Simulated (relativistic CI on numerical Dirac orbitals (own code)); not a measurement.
Rg CXI: computed level list

Calculated at this level of theory: Dirac equation for one electron, model QED (radiative potential, 1s self-energy scaled to tabulated hydrogen-like ionisation energies) (own radial code, finite nucleus).

CI space: 1s, 2s, 2p, 3s, 3p, 3d, 4s, 4p, 4d, 4f, 5s, 5p, 5d, 5f, 5g, 6s, 6p, 6d. Levels of other configurations are missing.

The lowest level is 1s 2S_1/2, with 100 % of that term; Hund's rules for 1s give 2S with J = 1/2, in agreement.

| No. | Configuration | Term | J | E (10³ cm⁻¹) | % | Landé g | Lifetime (s) |
| --- | --- | --- | --- | --- | --- | --- | --- |
| 1 | 1s | 2S | 1/2 | 0 | 100 | 1.460 |  |
| 2 | 2p | 2P° | 1/2 | 1238260 | 100 | 0.521 | 9.93e-18 |
| 3 | 2s | 2S | 1/2 | 1241090 | 100 | 1.858 |  |
| 4 | 2p | 2P° | 3/2 | 1335201 | 100 | 1.243 | 1.29e-17 |
| 5 | 3p | 2P° | 1/2 | 1500043 | 100 | 0.605 | 3.95e-17 |
| 6 | 3s | 2S | 1/2 | 1500864 | 100 | 1.942 | 2.75e-16 |
| 7 | 3d | 2D | 3/2 | 1528874 | 100 | 0.758 | 7.57e-17 |
| 8 | 3p | 2P° | 3/2 | 1528935 | 100 | 1.293 | 4.00e-17 |
| 9 | 3d | 2D | 5/2 | 1535065 | 100 | 1.162 | 9.71e-17 |
| 10 | 4p | 2P° | 1/2 | 1586983 | 100 | 0.633 | 9.91e-17 |
| 11 | 4s | 2S | 1/2 | 1587313 | 100 | 1.970 | 4.69e-16 |
| 12 | 4d | 2D | 3/2 | 1598873 | 100 | 0.776 | 1.69e-16 |
| 13 | 4p | 2P° | 3/2 | 1598897 | 100 | 1.311 | 9.17e-17 |
| 14 | 4f | 2F° | 5/2 | 1601514 | 100 | 0.835 | 4.21e-16 |
| 15 | 4d | 2D | 5/2 | 1601522 | 100 | 1.179 | 2.19e-16 |
| 16 | 4f | 2F° | 7/2 | 1602735 | 100 | 1.122 | 4.57e-16 |
| 17 | 5p | 2P° | 1/2 | 1625372 | 100 | 0.646 | 2.00e-16 |
| 18 | 5s | 2S | 1/2 | 1625535 | 100 | 1.982 | 8.08e-16 |
| 19 | 5d | 2D | 3/2 | 1631331 | 100 | 0.785 | 3.20e-16 |
| 20 | 5p | 2P° | 3/2 | 1631343 | 100 | 1.319 | 1.76e-16 |
| 21 | 5f | 2F° | 5/2 | 1632685 | 100 | 0.843 | 7.93e-16 |
| 22 | 5d | 2D | 5/2 | 1632689 | 100 | 1.187 | 4.16e-16 |
| 23 | 5g | 2G | 7/2 | 1633314 | 100 | 0.875 | 1.45e-15 |
| 24 | 5f | 2F° | 7/2 | 1633315 | 100 | 1.130 | 8.67e-16 |
| 25 | 5g | 2G | 9/2 | 1633681 | 100 | 1.098 | 1.50e-15 |
| 26 | 6p | 2P° | 1/2 | 1645504 | 100 | 0.652 | 3.53e-16 |
| 27 | 6s | 2S | 1/2 | 1645596 | 100 | 1.988 | 1.31e-15 |
| 28 | 6d | 2D | 3/2 | 1648893 | 100 | 0.789 | 5.44e-16 |
| 29 | 6p | 2P° | 3/2 | 1648900 | 100 | 1.324 | 3.02e-16 |
| 30 | 6d | 2D | 5/2 | 1649678 | 100 | 1.191 | 7.07e-16 |

Energies count from the lowest computed level; ° marks odd parity; lifetimes are radiative, by E1, M1, E2, M2 decay to levels of this space only; some are left blank where a channel outside the calculation adds to the decay or the decay crosses a small, uncertain gap.

Run time: a run of the calculation behind this needed 1.6 s on one thread (processor not recorded).
